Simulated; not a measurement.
`CB(F)F` + `[SiH3][O][Ga]([Br])[Br]` → `FB(F)O[SiH3]` + `[CH3][Ga]([Br])[Br]`  (redistribution)

Program: an electronic-structure code. Geometries: PBE0-D4/def2-TZVP. ΔE: electronic, gas phase. CCSD(T)/CBS is the MP2 limit (def2-TZVPP, def2-QZVPP) plus CCSD(T) − MP2 in def2-TZVPP, frozen cores. Functionals use def2-TZVPP. B3LYP here is the variant with VWN-RPA as its local correlation; programs differ in this. HSE06 is defined as in plane-wave codes. For Br, Ga outer-core shells are correlated without core-valence functions, which leaves a few kJ/mol of doubt a bond. Scalar relativity is left out up to krypton. Each species was taken in one conformer, which may not be the lowest.

`CB(F)F`:

Z-matrix (Å, degrees):
```
C
B 1 1.555
H 1 1.089 2 112.8
H 1 1.093 2 110.5 3 122.5
H 1 1.095 2 109.6 3 -121.0
F 2 1.322 1 122.8 3 6.0
F 2 1.324 1 121.4 3 -174.5
```

`[SiH3][O][Ga]([Br])[Br]`:

```xyz
8

Si    0.849   -1.022   -0.618
O    -0.510   -0.457    0.109
Ga   -1.115    1.066    0.744
Br   -3.177    1.102    1.652
Br    0.175    2.922    0.634
H     1.854   -1.406    0.408
H     0.479   -2.214   -1.420
H     1.444    0.009   -1.510
```

`FB(F)O[SiH3]`:

Cartesian coordinates in Å:
```
F -0.146 2.697 0.550
B -0.466 1.443 0.293
F -1.757 1.141 0.226
O 0.488 0.522 0.108
Si 0.464 -1.105 -0.224
H -0.225 -1.339 -1.516
H 1.877 -1.534 -0.304
H -0.237 -1.825 0.867
```

`[CH3][Ga]([Br])[Br]`:

Z-matrix (Å, degrees):
```
C
Ga 1 1.947
H 1 1.089 2 110.5
H 1 1.091 2 109.4 3 121.2
H 1 1.092 2 109.1 3 -120.6
Br 2 2.285 1 122.2 3 -174.8
Br 2 2.285 1 123.2 3 5.4
```

```csv
level,ΔE (kcal/mol),difference from CCSD(T)/CBS
B3LYP-D4,-13.1,0.0
ωB97X-V,-12.1,1.0
HSE06,-13.7,-0.6
RPA@PBE/def2-TZVPP,-11.6,1.5
CCSD(T)/def2-SVP,-12.0,1.1
HF/def2-TZVPP,-13.3,-0.2
SCS-MP2/def2-TZVPP,-11.6,1.5
CCSD/def2-TZVPP,-12.3,0.8
CCSD(T)/def2-TZVPP,-12.0,1.1
HF/CBS(def2),-13.1,0.0
CCSD(T)/CBS,-13.1,0
```

Largest T1 diagnostic among the species: 0.012.

In def2-TZVPP, CCSD(T) changes the Hartree–Fock value by +1.3 kcal/mol (the triples alone add +0.3 kcal/mol) and MP2 changes it by +1.3 kcal/mol. At CCSD(T), def2-SVP lies +1.1 kcal/mol from the extrapolated value and def2-TZVPP +1.1 kcal/mol. Leaving LDA and LC-ωPBE aside and taking each functional with its dispersion term where it has one, the values, not all of them listed here, spread over 1.6 kcal/mol, from r2SCAN0-D4 to B97M-V. LDA lies −1.2 kcal/mol from PBE without D4.

CCSD(T)/CBS has its own doubt, a few kJ/mol and more with outer-core shells, so smaller differences from it don't rank the levels.

Wall-clock times of runs on species here (7 to 8 atoms): CCSD(T)/def2-SVP single point (4 runs), 1 to 13 s each on 2 to 4 threads, plus one NVIDIA H100 GPU for one of the runs; LC-wPBE/def2-TZVPP single point (3 runs), 1.1 to 8 s each on 2 to 4 threads; r2SCAN0-D4/def2-TZVPP single point (4 runs), 2.2 to 17 s each on 2 to 4 threads; B97M-V/def2-TZVPP single point (4 runs), 3.3 to 21 s each on 2 to 4 threads; PBE0-D4/def2-TZVP relaxation (4 runs), 7.5 to 98 s each on 2 to 4 threads, plus one NVIDIA H100 GPU for one of the runs; PBE0-D4/def2-TZVP vibrational analysis (4 runs), 33 s to 2.4 min each on 2 to 4 threads, plus one NVIDIA H100 GPU for one of the runs. The processor was Arm Neoverse V1 (where recorded). Some hosts and some GPUs were shared with other jobs. The program was a development build.
